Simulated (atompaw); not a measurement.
# What one change does to a pseudopotential (neptunium (Np), PAW (atompaw))

```json
{
 "Element": "neptunium (Np)",
 "Generator": "atompaw 4.2.0.5",
 "Type": "PAW",
 "Functional": "PBEsol",
 "Relativity": "scalar-relativistic",
 "Frozen core": "[Xe] 4f14 5d10",
 "Valence charge": "15",
 "Reference configuration": "5f4 6s2 6p6 6d1.5 7s1.5 7p0",
 "Partial waves": "6s (bound); 7s (bound); 6p (bound); 7p (bound, empty); 6d (bound); 6d channel at 2.4 Ry; 5f (bound); 5f channel at 0.1 Ry",
 "Local potential": "bessel scheme, radius 2.55 bohr",
 "Core correction": "smooth core density matched at 1.95 bohr",
 "Augmentation charge": "sinc compensation charge, radius 2.60 bohr; PAW radius 3.00 bohr; waves and projectors: bloechl"
}
```

All-electron outer shells of the reference configuration (PBEsol, scalar-relativistic, ld1.x):

```csv
shell,level (eV),outermost node (bohr),outermost maximum (bohr)
5p,-216.85,0.40,0.69
5d,-104.18,0.42,0.78
6s,-49.56,0.76,1.32
6p,-23.60,0.87,1.58
7s,-4.17,1.71,3.42
5f,-3.86,0.43,1.02
6d,-2.05,1.05,2.38
7p,-1.05,2.18,4.98
```

Change: all radii scaled by about 1.08 (s 2.60, p 3.24, d 3.24, f 3.24 bohr); local potential bessel scheme, radius 2.76 bohr; augmentation sinc compensation charge, radius 2.80 bohr; PAW radius 3.24 bohr; waves and projectors: bloechl; core correction smooth core density matched at 2.10 bohr.

Cutoffs: the cutoffs (Ry, on a coarse ladder) from which the occupation-weighted sum of valence levels, in a spherical-Bessel basis at the reference potential, stays within 10 and 1 mRy of its value at 400 Ry; they do not see the model core or the augmentation charge, which bear on the density cutoff.

Q: What does the change do?

A: The potential gets softer (25 Ry and 35 Ry → 25 Ry and 30 Ry); neither file shows a bound ghost. A larger radius leaves more room for a smooth pseudo-wave, so fewer plane waves are needed.

```tsv
quantity	base	changed
cutoff, loose	25 Ry	25 Ry
cutoff, tight	35 Ry	30 Ry
loose cutoff by channel (10 mRy a level)	s 12 Ry, p 12 Ry, d 8 Ry, f 21 Ry	s 10 Ry, p 12 Ry, d 8 Ry, f 18 Ry
bound ghosts	none	none
lowest overlap eigenvalue by channel	s 0.39, p 0.54, d 0.74, f 1.00	s 0.44, p 0.56, d 0.75, f 1.00
```

 The cutoffs see the waves, projectors and local potential, not the compensation charge or the core.

Two timed runs behind this took 21 s of wall time each, on one thread (processor not recorded).
